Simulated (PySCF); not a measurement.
Geometry (Å), X unknown:
```tsv
atom	x	y	z
X1	-0.22	-0.35	-0.12
P2	2.04	-0.08	0.15
H3	2.77	-0.96	0.99
H4	2.60	1.13	0.67
H5	2.90	-0.18	-0.98
P6	-0.94	1.74	0.51
H7	-1.51	2.60	-0.47
H8	-0.05	2.70	1.08
H9	-1.97	1.87	1.48
C10	-1.79	-1.56	-0.66
C11	-0.69	-2.23	-0.79
H12	-2.87	-1.57	-0.75
H13	-0.24	-3.17	-1.08
```

Total charge 0, multiplicity 1, PBE0-D3(BJ)/def2-SVP geometry.

GIAO shieldings of the other atoms, PBE0, x2c-TZVPall-2c with free s on X and pcSseg-1 elsewhere, two-component X2C with screened spin–orbit coupling, gas phase (PySCF).

```json
{"atoms": "P2/P6", "spin-free (ppm)": "487.1", "with spin–orbit (ppm)": "529.1"}
{"atoms": "C10/C11", "spin-free (ppm)": "61.8", "with spin–orbit (ppm)": "70.2"}
{"atoms": "H3/H4/H5/H7/H8/H9", "spin-free (ppm)": "27.07", "with spin–orbit (ppm)": "27.17"}
{"atoms": "H12/H13", "spin-free (ppm)": "23.87", "with spin–orbit (ppm)": "23.87"}
```

The difference holds spin–orbit coupling and the nuclei's own spin-dependent field terms, which count from fluorine on.

Question: What is X, and roughly what is its own shielding with spin–orbit coupling?

Answer: X is platinum (Pt); σ = 7900 ppm at X1. The compound is Pt(PH3)2(C2H2), C2H8P2Pt.

Of two timed runs behind this (inputs of 13 atoms), the shorter took 2.2 min of wall time and the longer 8.5 min, on one thread of Arm Neoverse V2. The hosts were shared with other jobs.
